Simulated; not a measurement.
Kinetic energies: the exact non-interacting value of the Kohn-Sham orbitals and orbital-free approximations, as 100 (|E| - |E exact|)/|E exact|, negative where the magnitude is too small. Species: H 1s1; Cl2+ [Ne] 3s2 3p3; Si12+ [He]; Cn [Rn] 5f14 6d10 7s2. Method: non-relativistic Kohn-Sham, exchange-only LDA, spin-polarised, spherical densities, point nucleus; computed with a radial shooting solver on a logarithmic mesh with Libxc functionals. Every spin shell is full or empty, so the densities are truly spherical. Functionals are evaluated on that one density, not self-consistently.

| functional | H | Cl2+ | Si12+ | Cn |
|---|---|---|---|---|
| exact (hartree) | 0.457079 | 456.103 | 186.154 | 40918.2 |
| Thomas-Fermi | -9.18 | -7.19 | -8.51 | -4.13 |
| von Weizsacker | 0.00 | -40.23 | 0.00 | -68.42 |
| TF + vW | +90.82 | +52.58 | +91.49 | +27.45 |
| TF + vW/9 | +1.93 | -0.55 | +2.60 | -0.62 |
| LC94 | +1.50 | +0.16 | +2.11 | +0.04 |
| revAPBEK | +2.27 | +0.63 | +2.85 | +0.16 |
| Perdew 92 | +1.95 | -0.53 | +2.62 | -0.62 |
| Pearson | -3.04 | -1.51 | -2.46 | -0.74 |
| LKT | +61.45 | +29.99 | +62.39 | +14.02 |
| PG1 | +53.99 | +24.24 | +55.04 | +10.89 |
| Ernzerhof | +5.58 | +0.06 | +6.49 | -0.45 |

Cost: 4 timed runs behind this took 0.06 to 0.38 s of wall time each, on one thread (processor not recorded).
